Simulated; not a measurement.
The gradient vanishes at this geometry of [TeCl2]+ (point group C2v).

```xyz
3

Te    -0.0077    -0.0006     0.9530
Cl     1.1333     1.3602    -0.4665
Cl    -1.1257    -1.3596    -0.4865
```
Charge +1, spin multiplicity 2.

### Question
A frequency calculation with PBE/def2-TZVP with def2 ECPs, unrestricted as run follows. What does it show?

### Answer
Minimum. Vibrational wavenumbers (cm⁻¹): 134, 404, 412. No other multiplicity that converged ends lower. At this point <S²> = 0.75. Spin–orbit coupling is left out, which matters for heavy atoms.
